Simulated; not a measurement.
Results of a calculation; reference values are marked as such.
All-electron atom: Li III in 1s1 (the NIST ground configuration).

Level of theory: scalar-relativistic Kohn-Sham, LDA (Slater exchange, Perdew-Wang correlation), spin-polarised, spherical densities, finite nucleus; open shells are filled with parallel spins first; Fermi nuclear charge, rms radius 2.444 fm (a radial shooting solver on a logarithmic mesh with Libxc functionals).

Energy parts (eV):
total: -119.802
kinetic: 119.232
electron-nucleus: -241.663
Hartree: 25.077
exchange-correlation: -22.448

Orbitals (lengths in bohr, moments of r in powers of bohr):
| orbital | occ. | eigenvalue (eV) | <r> | <1/r> |
|---|---|---|---|---|
| 1s up | 1 | -102.0082 | 0.5097 | 2.960 |

The highest occupied level is 1s up at -102.01 eV. For comparison, the ionisation energy in NIST's Atomic Spectra Database is 122.45 eV (theoretical). In exact Kohn-Sham theory the highest level is minus the ionisation energy, but local and semilocal functionals leave it too shallow, through self-interaction and a potential that decays too fast; potentials with the right tail come closer. Summed over all electrons, <r^2> = 0.3482 bohr^2, which gives a Langevin (diamagnetic) susceptibility term of -0.276 x 10^-6 cm^3/mol. Spin moment in Bohr magnetons: 1. The spin density at the nucleus is 8.444 e/bohr^3 (1s 8.444).

Cost: the calculation behind this took 0.02 s on one thread (processor not recorded).
